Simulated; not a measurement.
Reaction (cleavage of the Ge–Al bond): `[CH3][AlH][GeH3]` + `N=CBO` → `OB/C=[N]/[GeH3]` + `[CH3][AlH2]`

Gas-phase electronic energies from the program, PBE0-D4/def2-TZVP geometries. CCSD(T)/CBS is the MP2 limit (def2-TZVPP, def2-QZVPP) plus CCSD(T) − MP2 in def2-TZVPP, frozen cores. This one scheme is used for every species. Functionals use def2-TZVPP. For Ge outer-core shells are correlated without core-valence functions, which leaves a few kJ/mol of doubt a bond. Scalar relativity is left out up to krypton. One conformer a species, not always the lowest.

| level | ΔE (kcal/mol) |
| --- | --- |
| r2SCAN-D4 | 12.0 |
| ωB97X-V | 10.5 |

(1) What does CCSD(T)/CBS give? (Best estimate.)

Largest T1 diagnostic among the species: 0.014.

Results:

(1) The program gave: +11.3 kcal/mol. The listed levels differ from it by 0.7, -0.8 kcal/mol.

In def2-TZVPP, CCSD(T) changes the Hartree–Fock value by +3.6 kcal/mol (the triples alone add +0.1 kcal/mol) and MP2 changes it by +2.0 kcal/mol.

CCSD(T)/CBS has its own doubt, a few kJ/mol and more with outer-core shells, so smaller differences from it don't rank the levels.

Wall times of runs on species here (7 to 11 atoms): PBE0-D4/def2-TZVPP single point (4 runs), 1.2 to 3.2 s each on 2 to 4 threads; CCSD(T)/def2-QZVPP single point, 6.2 min on 2 threads. The processor was Arm Neoverse V1 (where recorded). Some hosts were shared, and the program was a development build.
